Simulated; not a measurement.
HfCp2(NCS)2 (C12H10HfN2S2), relaxed as a singlet with RKS PBE-D4/def2-SVP, starting from the GFN2-xTB geometry. Force threshold 0.03 eV/Å.

In the def2 sets Hf takes a core potential; there is no spin–orbit coupling.

Start:

```xyz
27

Hf   -0.079    0.054   -0.001
C     1.674   -0.417    1.640
C     0.461   -0.410    2.370
C    -0.029    0.918    2.384
C     0.865    1.723    1.654
C     1.913    0.901    1.175
H     2.388   -1.230    1.620
H     0.080   -1.225    2.970
H    -0.879    1.270    2.949
H     0.821    2.800    1.571
H     2.831    1.255    0.726
C     1.494   -1.268   -1.325
C     0.763   -0.532   -2.286
C    -0.572   -0.991   -2.267
C    -0.670   -2.018   -1.307
C     0.601   -2.187   -0.710
H     2.572   -1.279   -1.234
H     1.182    0.154   -3.009
H    -1.354   -0.688   -2.949
H    -1.531   -2.652   -1.147
H     0.887   -3.014   -0.073
N    -2.024   -0.224    0.528
C    -3.155    0.152    0.455
S    -4.659    0.570    0.415
N    -0.395    1.824   -0.954
C    -1.140    2.677   -1.333
S    -2.042    3.837   -1.861
```

```tsv
step	energy (eV)	largest force component (eV/Å)	SCF passes
1	-38523.0089	1.452	26
2	-38523.4224	0.960	26
3	-38523.6039	0.573	30
4	-38523.6627	0.186	28
5	-38523.6935	0.298	23
6	-38523.7131	0.379	22
7	-38523.7304	0.342	22
8	-38523.7445	0.367	22
9	-38523.7541	0.331	22
10	-38523.7604	0.291	22
11	-38523.7668	0.061	23
12	-38523.7677	0.035	23
13	-38523.7680	0.057	23
14	-38523.7682	0.028	24
```

Force components are those of the run's own axes.

End:

```xyz
27

Hf   -0.178    0.116   -0.033
C     1.597   -0.393    1.693
C     0.359   -0.349    2.397
C    -0.120    0.999    2.360
C     0.817    1.780    1.632
C     1.873    0.920    1.200
H     2.234   -1.276    1.565
H    -0.140   -1.195    2.885
H    -1.059    1.358    2.797
H     0.728    2.850    1.409
H     2.752    1.224    0.618
C     1.461   -1.239   -1.392
C     0.716   -0.480   -2.337
C    -0.637   -0.937   -2.303
C    -0.722   -1.995   -1.353
C     0.568   -2.177   -0.776
H     2.535   -1.139   -1.189
H     1.104    0.331   -2.965
H    -1.468   -0.532   -2.894
H    -1.629   -2.550   -1.088
H     0.835   -2.924   -0.019
N    -2.152   -0.253    0.543
C    -3.269   -0.532    0.920
S    -4.739   -0.899    1.413
N    -0.423    1.939   -1.026
C    -0.482    2.986   -1.631
S    -0.560    4.365   -2.426
```

By distances, no bond broke or formed. The bond that changes most is Hf1–C2, from 2.45 to 2.53 Å (atoms count from 1).

No frequencies were taken in this run, so the end may be a saddle point.

Run time 36 s (2 threads of AMD EPYC 7R13 on a shared host and a share (18 GiB) of an NVIDIA H100 80GB HBM3).
